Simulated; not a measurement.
Program: an electronic-structure code. Geometries: PBE0-D4/def2-TZVP. ΔE: electronic, gas phase. CCSD(T)/CBS is the MP2 limit (def2-TZVPP, def2-QZVPP) plus CCSD(T) − MP2 in def2-TZVPP, frozen cores. This one scheme is used for every species. DFT in def2-TZVPP. B3LYP here is the variant with VWN-RPA as its local correlation; programs differ in this. HSE06 is defined as in plane-wave codes. For Ge outer-core shells are correlated without core-valence functions, which leaves a few kJ/mol of doubt a bond. Scalar relativity is left out up to krypton. One conformer a species, not always the lowest.

`F[SiH](F)[GeH3]` + `CC(=O)O` → `CC(=O)[O][GeH3]` + `F[SiH2]F`  (cleavage of the Ge–Si bond)

`F[SiH](F)[GeH3]`:

Z-matrix (Å, degrees):
```
Si
F 1 1.592
Ge 1 2.377 2 109.5
F 1 1.592 2 107.0 3 118.6
H 1 1.481 2 107.4 3 -126.4
H 3 1.536 1 109.5 2 179.0
H 3 1.536 1 109.5 2 -61.7
H 3 1.534 1 110.3 2 58.6
```

`CC(=O)O`:

```xyz
8

C    -0.692    0.212    0.632
C     0.530    0.098   -0.223
O     1.515    0.778   -0.139
O     0.407   -0.885   -1.134
H    -1.563    0.411    0.005
H    -0.871   -0.733    1.147
H    -0.558    1.013    1.354
H     1.231   -0.893   -1.642
```

`CC(=O)[O][GeH3]`:

```xyz
11

C     0.198    1.931    0.456
C    -0.202    0.606   -0.116
O    -1.044    0.450   -0.970
O     0.468   -0.414    0.408
Ge   -0.028   -2.031   -0.301
H    -0.387    2.725   -0.001
H     0.046    1.925    1.537
H     1.262    2.098    0.280
H     0.290   -2.040   -1.796
H     0.898   -2.965    0.488
H    -1.501   -2.286    0.016
```

`F[SiH2]F`:

Z-matrix (Å, degrees):
```
Si
F 1 1.586
F 1 1.586 2 108.0
H 1 1.474 2 108.5 3 117.4
H 1 1.474 2 108.5 3 -117.4
```

```csv
level,ΔE (kJ/mol),difference from CCSD(T)/CBS
revPBE-D4,-13.4,15.8
BLYP-D4,-23.3,5.9
r2SCAN-D4,-21.9,7.3
B97M-V,-27.0,2.2
PBE0-D4,-13.4,15.8
B3LYP-D4,-25.2,4.0
r2SCANh-D4,-22.1,7.1
r2SCAN0-D4,-22.6,6.6
HSE06-D4,-13.3,15.9
BHLYP-D4,-31.7,-2.5
CAM-B3LYP-D4,-29.3,-0.1
ωB97X-V,-28.2,1.0
ωB97M-V,-27.5,1.7
B2PLYP,-31.8,-2.6
PBE-QIDH,-26.8,2.4
PBE,-7.8,21.4
revPBE,-7.0,22.2
BLYP,-20.1,9.1
r2SCAN,-21.4,7.8
PBE0,-12.4,16.8
B3LYP,-23.3,5.9
r2SCANh,-21.6,7.6
r2SCAN0,-22.1,7.1
HSE06,-12.3,16.9
BHLYP,-31.6,-2.4
CAM-B3LYP,-28.3,0.9
RPA@PBE/def2-TZVPP,-39.2,-10.0
HF/def2-SVP,-41.2,-12.0
MP2/def2-SVP,-41.7,-12.5
CCSD/def2-SVP,-36.5,-7.3
CCSD(T)/def2-SVP,-37.3,-8.1
HF/def2-TZVPP,-45.5,-16.3
SCS-MP2/def2-TZVPP,-44.1,-14.9
CCSD/def2-TZVPP,-33.9,-4.7
CCSD(T)/def2-TZVPP,-34.4,-5.2
HF/def2-QZVPP,-46.7,-17.5
MP2/def2-QZVPP,-37.6,-8.4
SCS-MP2/def2-QZVPP,-41.9,-12.7
MP2/CBS(def2),-35.0,-5.8
CCSD/CBS(def2),-28.7,0.5
CCSD(T)/CBS,-29.2,0
```

Largest T1 diagnostic among the species: 0.015.

From PBE to PBE0 (25 % exact exchange), in def2-TZVPP and without D4, ΔE moves by −4.6 kJ/mol. In def2-TZVPP, CCSD(T) changes the Hartree–Fock value by +11.1 kJ/mol (the triples alone add −0.5 kJ/mol) and MP2 changes it by +5.3 kJ/mol. At CCSD(T), def2-SVP lies −8.1 kJ/mol from the extrapolated value and def2-TZVPP −5.2 kJ/mol.

CCSD(T)/CBS has its own doubt, a few kJ/mol and more with outer-core shells, so smaller differences from it don't rank the levels.

Wall times of runs on species here (5 to 11 atoms): revPBE-D4/def2-TZVPP single point (4 runs), 0.45 to 2.3 s each; BHLYP-D4/def2-TZVPP single point (4 runs), 0.6 to 3.8 s each; r2SCAN-D4/def2-TZVPP single point (4 runs), 1.1 to 6 s each; wB97X-V/def2-TZVPP single point (4 runs), 1.4 to 9 s each; MP2/def2-QZVPP single point (3 runs), 8 to 30 s each; PBE0-D4/def2-TZVP vibrational analysis (4 runs), 4.1 s to 3.2 min each. They ran on 2 to 4 threads of various Arm Neoverse and Intel Xeon processors (where recorded). Some hosts were shared, and the program was a development build.
